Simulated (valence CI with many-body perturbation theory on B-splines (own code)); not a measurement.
Which ion has this spectrum?

A relativistic CI+MBPT calculation for an atom or ion with 7 electrons gives these levels (eV):

| J | Parity | E | g |
| --- | --- | --- | --- |
| 3/2 | odd | 0 | 1.26 |
| 3/2 | odd | 9554 | 1.40 |
| 5/2 | odd | 9567 | 1.11 |
| 1/2 | odd | 9676 | 0.53 |
| 5/2 | even | 10178 | 1.38 |
| 1/2 | even | 10372 | 1.89 |
| 3/2 | even | 10375 | 1.13 |
| 1/2 | even | 18205 | 1.95 |
| 1/2 | odd | 18395 | 0.61 |
| 3/2 | odd | 19292 | 1.25 |
| 3/2 | even | 19810 | 1.56 |
| 5/2 | even | 19847 | 1.23 |
| 3/2 | even | 19990 | 0.93 |
| 1/2 | even | 19993 | 1.29 |

The energies are calculated, and their last digits are not significant.

Which is it?
A. Ds103+
B. Rg104+
C. Mt102+
D. Bh100+

C. Mt102+, ground level (2s^2 2p1/2^2 2p3/2) J=3/2.

Cost: the calculation behind this took 2.8 min on one thread of Arm Neoverse V1. The host was shared with other jobs.
